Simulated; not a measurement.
PBE against CCSD(T) for hydroxymethylene (HCOH, trans in the singlet), a carbene isomer of CH2O that lies well above formaldehyde. Each level is taken at its own relaxed geometries (where no basis is named, def2-TZVP; correlated levels with the program's default frozen cores; DFT functionals carry a dispersion term only where D3 is named).

The structure compared is the lowest at CCSD(T) among those that both levels reach and that pass the checks made (modes over 15 cm⁻¹, clear bonding, no singlet with degenerate open orbitals and, where defined, T1 under 0.022 for singlets or 0.03 for open shells and <S²> within 0.1 of the pure value). Its geometry at CCSD(T):

```xyz
4

C      0.5098     0.0737    -0.4349
O     -0.5369    -0.0666     0.3520
H      1.3565     0.0457     0.2918
H     -1.3294    -0.0528    -0.2089
```
Charge 0, spin multiplicity 1.

```
quantity                                              LDA/6-31G*    PBE  B3LYP (VWN5)   PBE0  CAM-B3LYP  CCSD(T)  PBE − CCSD(T)
----------------------------------------------------  ----------  -----  ------------  -----  ---------  -------  -------------
triplet above singlet (kcal/mol)                            23.9   21.7          23.4   19.6       23.2     26.4           -4.7
mean C–H bond of the singlet (Å)                           1.139  1.128         1.114  1.116      1.111    1.116         +0.012
mean O–C bond of the singlet (Å)                           1.313  1.319         1.309  1.302      1.301    1.317         +0.002
mean O–H bond of the singlet (Å)                           0.988  0.981         0.971  0.968      0.969    0.971         +0.010
highest mode of the singlet (cm⁻¹)                          3499   3546          3671   3737       3727     3710           -164
harmonic zero-point energy of the singlet (kcal/mol)       16.13  16.13         16.65  16.86      16.90    16.74          -0.61
```

Energy differences are electronic, without zero-point terms. Open shells are unrestricted. Singlets are restricted at CCSD(T). Singlets are unrestricted at LDA/6-31G*, PBE, B3LYP (VWN5), PBE0, CAM-B3LYP. CCSD(T) started from a stationary point reached with r2SCANh/def2-TZVP. Only HCOH starts were tried; formaldehyde, the lowest isomer, is not compared here. Modes are matched by rank, not by symmetry. The multiplicity alone is fixed; the levels may sit in different spatial states. 

CCSD(T) is a level with limits of its own, so these are differences from it and not errors. Differences are taken before rounding.
Like structures have the same bonds, angles within 12° and torsions within 30°; open shells and d-metal species must also agree within 0.045 Å and 12 % in the top mode, and such a diatomic may not be both longer by over 0.015 Å and stiffer by over 3 % at one level, to screen out the grossest mismatches of electronic state.
CCSD(T): The log notes that the restricted HF determinant, a minimum among restricted ones, is lowered by spin polarisation, as is common in HF with low-lying triplets, stretched bonds or diradicals.
Bonds are judged by distance (1.2 times the sum of covalent radii, 1.32 for bridging hydrogen, 1.5 where pieces are held stiffly; atoms across a flat four-ring of two O, N, S or halogen bridges, and doubly bridged s-block atoms, are not joined).
